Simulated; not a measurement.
OsCO tetrapyrazinoporphyrazine (C25H8N16OOs). Charge 0, multiplicity 1. Geometry r2SCAN-D4/def2-SVP, basis def2-SVP.

Cartesian coordinates in Å:
```
C 5.4959 -3.2501 -1.0356
C 4.9271 -4.1886 -0.1445
N 3.7290 -4.0257 0.4211
C 3.1177 -2.8997 0.0589
C 3.6870 -1.9605 -0.8324
N 4.8859 -2.1170 -1.3908
C 2.7236 -0.8710 -0.9843
N 2.9036 0.2029 -1.7293
C 2.0630 1.2130 -1.8483
N 0.8215 1.3499 -1.2558
C 0.2410 2.5573 -1.5968
N -0.9261 3.0283 -1.2008
C -1.7570 2.4344 -0.3655
N -1.6058 1.1997 0.2380
C -2.6743 0.9213 1.0699
N -2.8539 -0.1515 1.8165
C -2.0149 -1.1629 1.9331
N -0.8045 -1.3311 1.2869
C -0.1934 -2.5067 1.6811
N 0.9753 -2.9759 1.2871
C 1.8064 -2.3834 0.4507
N 1.6234 -1.1816 -0.2072
C -1.0811 -3.1584 2.6436
N -0.9306 -4.3129 3.2896
C -1.9537 -4.6124 4.0932
C -3.0842 -3.7786 4.2499
N -3.2298 -2.6168 3.6085
C -2.2124 -2.3241 2.8003
C -3.5964 2.0536 0.9883
N -4.7659 2.2408 1.5971
C -5.3536 3.3967 1.2796
C -4.7842 4.3352 0.3891
N -3.6076 4.1497 -0.2137
C -3.0267 2.9928 0.0973
C 1.1684 3.2498 -2.4907
N 1.0470 4.4348 -3.0861
C 2.0912 4.7553 -3.8536
C 3.2213 3.9208 -4.0104
N 3.3452 2.7372 -3.4057
C 2.2994 2.4151 -2.6470
H 6.4856 -3.4407 -1.4685
H 5.4781 -5.1022 0.1097
H -1.8916 -5.5565 4.6483
H -3.8934 -4.0806 4.9261
H -6.3247 3.6069 1.7441
H -5.3161 5.2683 0.1673
H 2.0480 5.7179 -4.3776
H 4.0489 4.2402 -4.6555
Os -0.0775 -0.0801 -0.1336
C -0.8794 -0.9100 -1.5236
O -1.3947 -1.4432 -2.4181
```

| run | HOMO (eV) | LUMO (eV) |
| --- | --- | --- |
| A | -5.92 | -4.16 |
| B | -5.60 | -4.10 |
| C | -6.22 | -3.63 |
| D | -6.42 | -3.62 |
| E | -5.82 | -4.35 |

In the def2 sets Os takes a core potential; there is no spin–orbit coupling. B3LYP takes the VWN-RPA correlation. Single mean-field runs in def2-SVP are fitted with def2-universal-jkfit.

Problem. The runs used B3LYP, LDA (SPW92), PBE, PBE0, r2SCAN. Estimate which is which.

Solution. A r2SCAN (0 % exact exchange); B PBE (0 % exact exchange); C B3LYP (20 % exact exchange); D PBE0 (25 % exact exchange); E LDA (SPW92) (0 % exact exchange). Exact exchange lowers occupied and raises empty levels; among semilocal functionals meta-GGAs tend to open the gap a little, and such runs are hard to tell apart. The gap grows from 1.47 eV (LDA (SPW92)) to 2.80 eV (PBE0).

Cost: 5 timed runs behind this (inputs of 51 atoms) took 4.8 to 6.5 s of wall time each (median 6 s), on one NVIDIA H100 GPU, with 2 threads of AMD EPYC 7R13. Among them: r2SCAN-D4/def2-SVP single point, 6 s. Launch command: `dft run in.yaml --threads 2 --pin off --events-out ev --progress --plain --max-ram 20480MiB --backend cuda --devices 0, --max-vram 18GiB`. The hosts and some GPUs were shared, so the times are rough. The program was a development build.
